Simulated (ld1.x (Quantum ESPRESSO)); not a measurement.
## astatine: ultrasoft pseudisation with PBE, non-relativistic reference atom.

```
Element                 : astatine (At)
Generator               : ld1.x (Quantum ESPRESSO) 7.5
Type                    : ultrasoft
Functional              : PBE
Relativity              : non-relativistic
Frozen core             : [Kr] 4d10 4f14
Valence charge          : 25
Reference configuration : 5s2 5p6 5d10 6s2 6p5
Partial waves           : 5s (bound): rcut 1.55, rcutus 1.75 bohr; 6s (bound): rcut 1.55, rcutus 1.75 bohr; 5p (bound): rcut 1.20, rcutus 1.30 bohr; 6p (bound): rcut 1.20, rcutus 1.30 bohr; 5d (bound): rcut 1.05, rcutus 1.30 bohr; 5d channel at 0.85 Ry: rcut 1.05, rcutus 1.30 bohr
Local potential         : all-electron potential smoothed inside 1.45 bohr (lloc = -2)
Core correction         : none
Augmentation charge     : built from norm-conserving waves at rcut, not smoothed further
```

All-electron outer shells of the reference configuration (PBE, non-relativistic, ld1.x):

| shell | level (eV) | outermost node (bohr) | outermost maximum (bohr) |
| --- | --- | --- | --- |
| 4d | -497.99 | 0.18 | 0.37 |
| 4f | -219.08 | – | 0.32 |
| 5s | -148.47 | 0.48 | 0.82 |
| 5p | -109.59 | 0.48 | 0.86 |
| 5d | -44.65 | 0.49 | 0.96 |
| 6s | -15.01 | 1.04 | 1.93 |
| 6p | -6.80 | 1.12 | 2.24 |

Is a potential produced?

No. ld1.x (Quantum ESPRESSO) 7.5 stopped with "chargeps: negative rho": the pseudo-density turned negative during the self-consistent test, most likely because a state had been found with a wrong node count and its wave set to zero before. Before that it printed "Warning: n=2, l=0 expected 1 nodes, found 2".

Time and hardware: the run behind this lasted 0.56 s of wall time on one thread (processor not recorded).
